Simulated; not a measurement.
All-electron atom: Lu4+ in [Xe] 4f12.75 6p0.25 (fractional occupations, a model configuration). All-electron calculation, Dirac Kohn-Sham, Wu-Cohen GGA, spin-unpolarised, spherical densities, finite nucleus; open shells fill j = l - 1/2 first; Fermi nuclear charge, rms radius 5.37 fm. Program: a radial shooting solver on a logarithmic mesh with Libxc functionals.

Radial electron density D(r) = 4 pi r^2 rho(r):

```
   r/bohr * D(r) (the largest magnitude, 128, reaches the edge; | marks zero)
0.0007083 | *
0.0008246 | *
  0.00096 |  *
 0.001109 |  *
 0.001291 |   *
 0.001502 |    *
 0.001749 |      *
 0.002036 |       *
 0.002371 |         *
 0.002738 |           *
 0.003187 |              *
  0.00371 |                 *
 0.004319 |                    *
 0.005029 |                        *
 0.005854 |                            *
 0.006761 |                                *
 0.007871 |                                   *
 0.009163 |                                      *
  0.01067 |                                         *
  0.01242 |                                          *
  0.01446 |                                          *
   0.0167 |                                         *
  0.01944 |                                       *
  0.02263 |                                     *
  0.02634 |                                     *
  0.03067 |                                      *
  0.03541 |                                         *
  0.04123 |                                              *
    0.048 |                                                   *
  0.05588 |                                                      *
  0.06505 |                                                      *
  0.07573 |                                                  *
  0.08746 |                                             *
   0.1018 |                                          *
   0.1185 |                                          *
    0.138 |                                              *
   0.1606 |                                                 *
    0.187 |                                               *
    0.216 |                                        *
   0.2514 |                              *
   0.2927 |                        *
   0.3407 |                        *
   0.3967 |                           *
   0.4581 |                            *
   0.5333 |                         *
   0.6209 |                   *
   0.7228 |             *
   0.8415 |         *
   0.9796 |      *
    1.131 |     *
    1.317 |   *
    1.533 |  *
    1.785 |*
    2.078 |*
    2.419 *
    2.794 *
    3.252 *
    3.786 *
    4.408 *
    5.131 *
    5.974 *
    6.899 *
```

D(r) has 4 maxima, at r = 0.0133, 0.0596, 0.166, 0.444 bohr, and minima at 0.0257, 0.108, 0.315 bohr, inside which lie 2.01, 11.13, 29.72 electrons.

Timing: the calculation behind this took 0.22 s of wall time on one thread of Arm Neoverse N1. The host was shared with other jobs, which can slow a run.
